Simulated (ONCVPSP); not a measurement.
## Configuration tests for Th (Z = 90) (ONCV)

thorium, optimised norm-conserving Vanderbilt (ONCV), made with ONCVPSP 4.0.1 (PBEsol, fully relativistic). Core [Xe] 4f14 5d10, reference 6s2 6p6 6d2.5 7s1.5. Waves: 6s+7s: rc 2.30 bohr, ncon 3, nbas 6, qcut 4.2 1/bohr, 3 projectors, debl 0.5 Ha; 6p: rc 3.00 bohr, ncon 4, nbas 7, qcut 4.1 1/bohr, 2 projectors, debl 1.6 Ha; 6d: rc 4.00 bohr, ncon 4, nbas 9, qcut 4.7 1/bohr, 2 projectors, debl 0.9 Ha; f scattering state at 0.24 Ha: rc 4.05 bohr, ncon 4, nbas 7, qcut 3.1 1/bohr, 1 projector. Local part: polynomial inside 2.10 bohr (lpopt 2, dvloc0 6 Ha). Core correction: none.

Open shells are filled in proportion to 2j + 1.

In the f channel the program set the typed energies aside and used -0.108 Ha (j = l + 1/2; the other j can differ).

Energies are relative to the spin-unpolarised reference configuration 6s2 6p6 6d2.5 7s1.5; without spin polarisation the order of configurations can differ from experiment.

```
valence configuration  charge  ΔE all-electron (eV)  error AE − PS (meV)
      6s2 6p6 6d2 7s2       0                -0.697                 -1.9
      6s2 6p6 6d2 7s0      +2                18.434                 -2.8
      6s2 6p6 6d3 7s0      +1                 7.170                 -8.6
```

(1) What are ΔE and the potential's error for 6s2 6p6 6d2 7s1?

## Answers

(1) ΔE = 6.236 eV all-electron; the error (AE − PS) is -0.3 meV.

The ONCVPSP run behind this needed 9.5 s (wall time) on one thread (processor not recorded).
